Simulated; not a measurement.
Reactions of CH5BO2Si, SMILES `O=C[SiH2]BO`.

Computed with an electronic-structure code on PBE0-D4/def2-TZVP structures; ΔE is electronic, products minus reactants. CCSD(T)/CBS adds triple-zeta CCSD(T) − MP2 to the extrapolated MP2 energy (def2 sets, frozen cores). This one scheme is used for every species. DFT in def2-TZVPP. B3LYP here is the variant with VWN-RPA as its local correlation; programs differ in this. For Ga outer-core shells are correlated without core-valence functions, which leaves a few kJ/mol of doubt a bond. Scalar relativity is left out up to krypton. Each species was taken in one conformer, which may not be the lowest.

| reaction | PBE0-D4 (kcal/mol) | B3LYP-D4 (kcal/mol) | ωB97X-V (kcal/mol) | CCSD(T)/CBS(def2) (kcal/mol) |
| --- | --- | --- | --- | --- |
| `O=C[SiH2]BO` + `[NH2][GaH][AlH2]` → `[NH2][GaH][SiH2]C=O` + `O[BH][AlH2]` | 9.2 | 8.9 | 9.5 | 9.4 |
| `O=C[SiH2]BO` + `F[SiH3]` → `OB[SiH2][SiH2]F` + `C=O` | -2.6 | -0.6 | -0.7 | -0.2 |
| `O=C[SiH2]BO` + `CBO` → `CB(O)C=O` + `OB[SiH3]` | -1.2 | -0.9 | -1.7 | -1.4 |
| `O=C[SiH2]BO` + NH₃ → `N[SiH2]C=O` + `BO` | -9.6 | -12.0 | -12.0 | -11.9 |
| `O=C[SiH2]BO` + `CCl` → `O=CCCl` + `OB[SiH3]` | 3.7 | 4.3 | 3.3 | 4.1 |
| `O=C[SiH2]BO` + `O[SiH3]` → `O=C[SiH2]O[SiH3]` + `BO` | -23.6 | -27.7 | -26.8 | -27.3 |

Largest T1 diagnostic: 0.017, for `O=C[SiH2]BO`.

Wall-clock times of runs on species here (4 to 11 atoms): PBE0-D4/def2-TZVPP single point (17 runs), 0.35 to 3.8 s each; CCSD(T)/def2-TZVPP single point (17 runs), 1 s to 5.2 min each. They ran on 2 to 4 threads of various AMD EPYC and Arm Neoverse processors (where recorded). Some hosts were shared, and the program was a development build.
